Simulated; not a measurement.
Values are calculated unless marked as measured or tabulated.
The lawrencium ion Lr+, 102 electrons, occupied as [Rn] 5f14 7s2 (the NIST ground configuration). Level of theory: Dirac Kohn-Sham, BLYP, spin-unpolarised, spherical densities, finite nucleus; Fermi nuclear charge, rms radius 5.95 fm (estimated from 0.836 A^(1/3) + 0.57 fm) (a radial shooting solver on a logarithmic mesh with Libxc functionals).

Normalised radial functions P(r) = r R(r) (large component), r in bohr:

r	7s1/2
0.002362	0.0475
0.003787	0.0514
0.00612	0.0450
0.009811	0.0202
0.01573	-0.0256
0.02522	-0.0700
0.04043	-0.0529
0.06533	0.0568
0.1047	0.0892
0.1679	-0.0971
0.2692	-0.0588
0.4316	0.2006
0.6975	-0.1381
1.118	-0.2502
1.793	0.3412
2.874	0.6502
4.608	0.3504
7.446	0.0549

7s1/2: eigenvalue -11.414 eV, 6 radial nodes at r = 0.0123, 0.0525, 0.135, 0.294, 0.611, 1.40 bohr, <r> = 3.19 bohr, 90 % of the charge inside 4.62 bohr.

Time and hardware: the run behind this needed 0.27 s of wall time on one thread of Arm Neoverse N1. The host was shared, so the time is rough.
